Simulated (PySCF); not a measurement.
# Bond energies at PBE0/def2-SVP beside a composite method

PySCF, lowest determinants of a PBE0 search. The composite is CCSD(T) extrapolated to the basis-set limit from two correlation-consistent sets, with core-valence (CV) and scalar-relativistic (SR) terms as its label shows; it has no spin–orbit coupling and nothing beyond (T).

| species | state (unpaired electrons) | De PBE0 (eV) | De composite (eV) | composite | dissociates to |
| --- | --- | --- | --- | --- | --- |
| CaBr | doublet (σ ↑) | 3.88 | 3.60 | CCSD(T)/CBS(DT) | Ca + Br |
| K2 | singlet (closed shell) | 0.52 | 0.55 | CCSD(T)/CBS(DT) | K + K |
| GeTe | singlet (closed shell) | 4.36 | 4.34 | CCSD(T)/CBS(DT) | Ge + Te |
| BCl | singlet (closed shell) | 5.38 | 5.34 | CCSD(T)/CBS(TQ)+CV+SR | B + Cl |
| CsRb | singlet (closed shell) | 0.43 | 0.48 | CCSD(T)/CBS(DT) | Cs + Rb |
| AtBr | singlet (closed shell) | 1.98 | 2.10 | CCSD(T)/CBS(TQ) | At + Br |
| ICl | singlet (closed shell) | 2.19 | 2.43 | CCSD(T)/CBS(TQ)+CV | I + Cl |
| InF⁺ | doublet (σ ↑) | 1.04 | 1.11 | CCSD(T)/CBS(DT) | In⁺ + F |

Problem. Does PBE0 bind more or less than the composite, by how much on average, and where is the difference largest?

Solution. PBE0/def2-SVP binds about as much on average, method and basis taken together: the mean signed difference is -0.02 eV and the mean absolute one 0.11 eV; it is largest for CaBr (+0.28 eV).

The molecules are drawn from runs that passed checks on state, spin purity and fit, so the hardest cases are missing and the errors look smaller than over all diatomics.

Correlated steps freeze the inner cores (5 to 37 orbitals); shallow outer-core shells are correlated. Closed-shell solutions of metal pairs were not tested for spin polarisation, which can lower them a little. Weak bonds: CsRb. Basis-set superposition, not corrected here, can be much of De in a small basis, most of all at correlated wavefunction levels. Functionals without a dispersion term scatter widely for such bonds, and LDA overbinds them. Spin–orbit coupling is left out, which matters for elements this heavy, above all for dissociation energies. For an ion De counts to the pair picked by the measured ionisation energies or electron affinities, which need not be the lowest pair at this level. Where the molecule has an RHF reference, its open-shell atoms are computed with UHF. The CCSD T1 diagnostic is raised in GeTe, a sign that a single reference may not be enough there. States were picked by a PBE0 search and need not be the measured ground states.
